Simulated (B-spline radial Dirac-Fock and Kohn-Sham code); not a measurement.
**X-ray scattering factor of Bh⁹⁹⁺**

System: Bh⁹⁹⁺, configuration [He] 2s2 2p4 (predicted ground configuration).

Level of theory: Dirac-Fock densities; a radial finite-basis atomic code. f₀ is the Fourier transform of the spherical electron density, S the Waller-Hartree incoherent function, and s = sin θ/λ. The electron scattering factor follows from the Mott-Bethe formula f_e = 0.023934 Å⁻¹·(Z − f₀)/s².

```
s (Å⁻¹)     f₀      S  f_e (Å)
      0  8.000  0.000        –
   0.05  8.000  0.000  947.789
    0.1  7.999  0.001  236.949
   0.15  7.998  0.003  105.312
    0.2  7.996  0.005   59.239
   0.25  7.994  0.008   37.914
    0.3  7.991  0.012   26.330
   0.35  7.988  0.016   19.345
    0.4  7.984  0.021   14.812
   0.45  7.980  0.027   11.703
    0.5  7.975  0.033    9.480
    0.6  7.964  0.047    6.584
    0.7  7.951  0.064    4.838
    0.8  7.936  0.084    3.705
    0.9  7.919  0.105    2.928
      1  7.901  0.130    2.372
    1.1  7.880  0.157    1.961
    1.2  7.857  0.186    1.648
    1.4  7.807  0.251    1.211
    1.6  7.749  0.326    0.928
    1.8  7.685  0.408    0.734
      2  7.613  0.499    0.595
    2.5  7.409  0.758    0.381
      3  7.170  1.054    0.265
    3.5  6.902  1.378    0.196
      4  6.613  1.721    0.150
      5  5.993  2.429    0.097
      6  5.355  3.119    0.068
```

f₀ starts at the number of electrons, 8. The sum of ⟨r²⟩ over the electrons is 0.01362 bohr². For an ion f_e diverges as s goes to zero, because of the net charge.

Values without a named source are computed, but for edge energies of neutral atoms, which are taken from tables.
